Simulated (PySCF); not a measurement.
C6H6O, SMILES C#CCC1=CCO1. Atoms are numbered in the order given.

```xyz
13

C      2.7910     0.9826    -0.3258
C      1.9675     0.1309    -0.0797
C      0.9691    -0.8992     0.2180
C     -0.4344    -0.3897     0.2161
C     -1.4829    -0.2646     1.0504
C     -2.2202     0.3452    -0.1191
O     -1.0061     0.1477    -0.9217
H      3.5188     1.7400    -0.5468
H      1.0513    -1.7110    -0.5282
H      1.1694    -1.3495     1.2039
H     -1.7025    -0.4860     2.0904
H     -3.0607    -0.2237    -0.5478
H     -2.4689     1.4168    -0.0581
```

The structure is a stationary point at B3LYP-D3(BJ)/def2-SVP. This is a generated structure with no PubChem entry under its InChIKey; it may be hypothetical. One conformer was computed; it need not be the lowest.

Calculation: TDA-PBE/def2-SVPD (PySCF).

Vertical excitations. Isolated molecule, no solvent.

Computed UV-visible absorptions:
```json
[
 {"state": "S1", "energy (eV)": "5.26", "λ (nm)": "236", "f": "0.022", "main pairs": "HOMO→LUMO 39 %, HOMO→LUMO+2 33 %, HOMO→LUMO+1 26 %"},
 {"state": "S2", "energy (eV)": "5.45", "λ (nm)": "228", "f": "0.004", "main pairs": "HOMO→LUMO+1 65 %, HOMO→LUMO+2 34 %"},
 {"state": "S3", "energy (eV)": "5.79", "λ (nm)": "214", "f": "0.006", "main pairs": "HOMO→LUMO+3 85 %"},
 {"state": "S4", "energy (eV)": "5.95", "λ (nm)": "208", "f": "0.002", "main pairs": "HOMO−1→LUMO 94 %"},
 {"state": "S5", "energy (eV)": "5.97", "λ (nm)": "208", "f": "0.002", "main pairs": "HOMO→LUMO+4 95 %"},
 {"state": "S6", "energy (eV)": "6.10", "λ (nm)": "203", "f": "0.021", "main pairs": "HOMO−2→LUMO 91 %"},
 {"state": "S7", "energy (eV)": "6.25", "λ (nm)": "199", "f": "0.014", "main pairs": "HOMO→LUMO+5 94 %"},
 {"state": "S8", "energy (eV)": "6.58", "λ (nm)": "189", "f": "0.124", "main pairs": "HOMO→LUMO 35 %, HOMO→LUMO+2 18 %, HOMO→LUMO+3 10 %, HOMO→LUMO+7 6 %"},
 {"state": "S9", "energy (eV)": "6.59", "λ (nm)": "188", "f": "0.011", "main pairs": "HOMO→LUMO+6 96 %"},
 {"state": "S10", "energy (eV)": "6.66", "λ (nm)": "186", "f": "0.002", "main pairs": "HOMO−1→LUMO+2 37 %, HOMO−2→LUMO+1 31 %, HOMO−1→LUMO+1 30 %"},
 {"state": "T1", "energy (eV)": "4.00", "λ (nm)": "310", "f": "0", "main pairs": "HOMO→LUMO 92 %"},
 {"state": "T2", "energy (eV)": "5.28", "λ (nm)": "235", "f": "0", "main pairs": "HOMO−2→LUMO 32 %, HOMO−1→LUMO+1 17 %, HOMO→LUMO+1 11 %, HOMO→LUMO+2 10 %"},
 {"state": "T3", "energy (eV)": "5.33", "λ (nm)": "233", "f": "0", "main pairs": "HOMO→LUMO+1 44 %, HOMO→LUMO+2 28 %, HOMO−2→LUMO 11 %"},
 {"state": "T4", "energy (eV)": "5.41", "λ (nm)": "229", "f": "0", "main pairs": "HOMO→LUMO+2 57 %, HOMO→LUMO+1 42 %"}
]
```
Triplets are in the Tamm–Dancoff approximation.
